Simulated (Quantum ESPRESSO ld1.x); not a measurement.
Values are calculated unless marked as measured or tabulated.
Ionisation ladder of protactinium, from Pa69+ to Pa75+. Each ion is in the ground configuration listed by NIST, and IE = E(next ion) - E(this ion). Code: ld1.x of Quantum ESPRESSO 7.5. Model: scalar-relativistic Kohn-Sham, PBE, spin-unpolarised, spherical densities, point nucleus.

species,configuration,E (hartree),"IE, Delta-SCF (eV)",-e(HOMO) (eV),HOMO,"IE, NIST (eV)",kind,error (eV)
Pa69+,[Ar] 3d4,-22018.360,8306.7,8222.2,3d,8410,theory,-103.3
Pa70+,[Ar] 3d3,-21713.093,8486.0,8400.8,3d,8590,theory,-104.0
Pa71+,[Ar] 3d2,-21401.237,8666.6,8580.7,3d,8780,theory,-113.4
Pa72+,[Ar] 3d1,-21082.747,8848.4,8761.9,3d,8960,theory,-111.6
Pa73+,[Ar],-20757.575,9732.8,9658.3,3p,9460,theory,+272.8
Pa74+,[Ne] 3s2 3p5,-20399.900,9896.3,9821.2,3p,9620,theory,+276.3
Pa75+,[Ne] 3s2 3p4,-20036.217,10060.2,9984.6,3p,9790,theory,+270.2

Reference values: NIST Atomic Spectra Database (exp. = measured, semi-emp. = semi-empirical, theory = theoretical value adopted there). The ionisation energy per charge of the ion left behind rises most, in proportion, at Pa73+ ([Ar]), from 121.21 to 131.52 eV. Spin polarisation and multiplet splitting are left out, so open shells lie too high by an amount that depends on their filling. Spin-orbit splitting is averaged out at the scalar-relativistic level.

Beside tabulated values, note that spin-unpolarised runs miss the spin-polarisation part of the exchange energy of open shells, and scalar-relativistic runs lack spin-orbit coupling.

Run times: 8 timed runs behind this needed 0.56 to 0.66 s of wall time each (median 0.62 s), on one thread (processor not recorded).
